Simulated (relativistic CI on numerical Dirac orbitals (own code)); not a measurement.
Line list: Forbidden lines, Fm⁷²⁺

These numbers are calculated, not measured: Dirac-Coulomb-Breit CI, separate exchange-only KLI orbitals for each configuration, model QED, unscaled Slater integrals (own radial code, finite nucleus).

CI space (outside the closed core [Ne]): 3s²3p⁶3d¹⁰, 3s²3p⁶3d⁹4s, 3s²3p⁶3d⁹4p, 3s²3p⁶3d⁹4d, 3s²3p⁵3d¹⁰4s, 3s²3p⁶3d⁹4f, 3s²3p⁶3d⁸4s², 3s²3p⁵3d¹⁰4p, 3s²3p⁶3d⁸4s4p, 3s²3p⁵3d¹⁰4d, 3s²3p⁶3d⁹5s, 3s²3p⁶3d⁸4s4d, 3s²3p⁶3d⁸4p², 3s²3p⁵3d¹⁰4f, 3s3p⁶3d¹⁰4s, 3s²3p⁵3d⁹4s². Levels of other configurations are missing.

```
λ vac (nm)                  Lower                     Upper  Type   A (s⁻¹)  E lower (eV)  E upper (eV)
   0.18228     3s²3p⁶3d¹⁰ ¹S0 [1]    3s²3p⁵3d¹⁰4f ³F2 [114]    E2  5.05e+12          0.00       6801.80
   0.22999     3s²3p⁶3d¹⁰ ¹S0 [1]     3s²3p⁵3d¹⁰4f ¹D2 [79]    E2  5.46e+12          0.00       5390.91
   0.25963     3s²3p⁶3d¹⁰ ¹S0 [1]     3s²3p⁵3d¹⁰4p ³P2 [57]    E2  3.14e+11          0.00       4775.34
   0.27404     3s²3p⁶3d¹⁰ ¹S0 [1]      3s²3p⁶3d⁹4d ³D2 [49]    E2  7.53e+10          0.00       4524.27
   0.27484     3s²3p⁶3d¹⁰ ¹S0 [1]     3s²3p⁶3d⁹4f ¹D°2 [43]    M2  2.49e+10          0.00       4511.14
   0.29150     3s²3p⁶3d¹⁰ ¹S0 [1]     3s²3p⁵3d¹⁰4p ³D2 [29]    E2  2.92e+11          0.00       4253.37
   0.29192     3s²3p⁶3d¹⁰ ¹S0 [1]      3s²3p⁶3d⁹4d ¹D2 [27]    E2  2.55e+11          0.00       4247.17
   0.34816    3s²3p⁶3d⁹4s ³D3 [2]    3s²3p⁶3d⁸4s² ³P1 [112]    E2  5.63e+10       3216.50       6777.58
   0.34850    3s²3p⁶3d⁹4s ³D3 [2]    3s²3p⁶3d⁸4s² ¹G4 [111]    E2  1.67e+10       3216.50       6774.17
   0.34881    3s²3p⁶3d⁹4s ¹D2 [3]    3s²3p⁶3d⁸4s² ¹G4 [111]    E2  4.23e+10       3219.65       6774.17
   0.34903    3s²3p⁶3d⁹4s ³D3 [2]    3s²3p⁶3d⁸4s² ³P2 [110]    E2  4.87e+10       3216.50       6768.77
   0.34960   3s²3p⁶3d⁹4p ³F°3 [5]  3s²3p⁶3d⁸4s4p ³H°5 [130]    E2  4.87e+10       3386.93       6933.41
   0.34979    3s²3p⁶3d⁹4s ³D2 [7]    3s²3p⁶3d⁸4s² ³F2 [136]    E2  8.38e+10       3498.41       7042.90
   0.35049    3s²3p⁶3d⁹4s ³D3 [2]    3s²3p⁶3d⁸4s² ³F3 [109]    E2  3.49e+10       3216.50       6753.99
   0.35080    3s²3p⁶3d⁹4s ¹D2 [3]    3s²3p⁶3d⁸4s² ³F3 [109]    E2  2.38e+10       3219.65       6753.99
   0.35440     3s²3p⁶3d¹⁰ ¹S0 [1]       3s²3p⁶3d⁹4s ³D2 [7]    E2  4.61e+10          0.00       3498.41
   0.37849    3s²3p⁶3d⁹4s ³D2 [7]    3s²3p⁶3d⁸4s² ¹G4 [111]    E2  5.19e+10       3498.41       6774.17
   0.37892    3s²3p⁶3d⁹4s ³D1 [6]    3s²3p⁶3d⁸4s² ³P2 [110]    E2  3.72e+10       3496.69       6768.77
   0.37907    3s²3p⁶3d⁹4s ¹D2 [3]     3s²3p⁶3d⁸4s² ¹D2 [95]    E2  8.14e+10       3219.65       6490.37
   0.37963   3s²3p⁶3d⁹4p ³P°2 [4]  3s²3p⁶3d⁸4s4p ³D°1 [106]    E2  6.02e+10       3385.63       6651.58
   0.37981   3s²3p⁶3d⁹4p ³F°3 [5]  3s²3p⁶3d⁸4s4p ¹D°2 [105]    E2  6.31e+10       3386.93       6651.29
   0.37995   3s²3p⁶3d⁹4p ³F°3 [5]  3s²3p⁶3d⁸4s4p ³D°3 [104]    E2  2.58e+10       3386.93       6650.13
   0.38039    3s²3p⁶3d⁹4s ³D3 [2]     3s²3p⁶3d⁸4s² ³F4 [94]    E2  6.89e+10       3216.50       6475.88
   0.38076    3s²3p⁶3d⁹4s ¹D2 [3]     3s²3p⁶3d⁸4s² ³F4 [94]    E2  3.12e+10       3219.65       6475.88
   0.38084    3s²3p⁶3d⁹4s ³D2 [7]    3s²3p⁶3d⁸4s² ³F3 [109]    E2  2.94e+10       3498.41       6753.99
   0.38123   3s²3p⁶3d⁹4p ³P°2 [4]  3s²3p⁶3d⁸4s4p ³D°3 [103]    E2  8.38e+10       3385.63       6637.88
   0.38130   3s²3p⁶3d⁹4p ³P°2 [4]  3s²3p⁶3d⁸4s4p ³D°2 [102]    E2  3.79e+10       3385.63       6637.26
   0.38146   3s²3p⁶3d⁹4p ³F°3 [5]  3s²3p⁶3d⁸4s4p ³F°4 [101]    E2  7.51e+10       3386.93       6637.18
   0.38205  3s²3p⁶3d⁹4p ³F°4 [10]  3s²3p⁶3d⁸4s4p ⁵F°5 [143]    E2  3.64e+10       3902.59       7147.85
   0.38509     3s²3p⁶3d¹⁰ ¹S0 [1]       3s²3p⁶3d⁹4s ¹D2 [3]    E2  5.95e+10          0.00       3219.65
```

Terms are leading LS components. Brackets give the number of a level in order of energy, since labels repeat. The list gives strong lines, with weight on those to low levels, among the lowest 200 of 455 levels, so that lines to higher ones, which can be the strongest, are missing. Levels whose partners in the same complex of configurations lie outside the list can be far off, and so can their lines. Rates are taken at the computed energies, electric ones in the length gauge.

At this charge energies of transitions that change n are usually good to better than 1 %, and those within a shell (Δn = 0) to a few per cent.

LS names give the leading component of a level, which can be under half, so a name can repeat, a term be missing and a line seem to break the LS rules.

The calculation behind this took 1.2 s (wall time) on one thread (processor not recorded).
